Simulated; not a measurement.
Excited configurations of Cf I: one electron is placed in a higher orbital outside [Rn] 5f10 7s1. The ground configuration is [Rn] 5f10 7s2. Method: Dirac Kohn-Sham, BLYP, spin-unpolarised, spherical densities, finite nucleus; open shells are shared between the two j in proportion to 2j + 1; Fermi nuclear charge, rms radius 5.84 fm (estimated from 0.836 A^(1/3) + 0.57 fm); computed with a radial shooting solver on a logarithmic mesh with Libxc functionals. Excitation = E - E(ground); binding = E(ion) - E, where the ion is the core of charge +1; n* = 1/sqrt(2 binding) in atomic units, and the quantum defect is n - n*. Eigenvalue and <r> are those of j = l + 1/2.

outer orbital	excitation (eV)	binding (eV)	n*	quantum defect	eigenvalue (eV)
6d	3.189	3.399	2.001	3.999	-0.647
7p	3.225	3.364	2.011	4.989	-1.348
7d	5.256	1.333	3.195	3.805	-0.585

The Delta-SCF ionisation energy is 6.589 eV (NIST Atomic Spectra Database: 6.282 eV, measured). Self-interaction in the functional shifts the binding energies and quantum defects, so they are the method's values and not measured ones. Spin polarisation and multiplet splitting are left out, so open shells lie too high by an amount that depends on their filling. Sharing an open shell by 2j + 1 raises it above the true ground level by a part of the spin-orbit splitting, which enters the differences from NIST.

Beside tabulated values, note that spin-unpolarised runs miss the spin-polarisation part of the exchange energy of open shells.

Cost: 5 timed runs behind this took 0.21 to 0.57 s of wall time each (median 0.24 s), on one thread (processor not recorded).
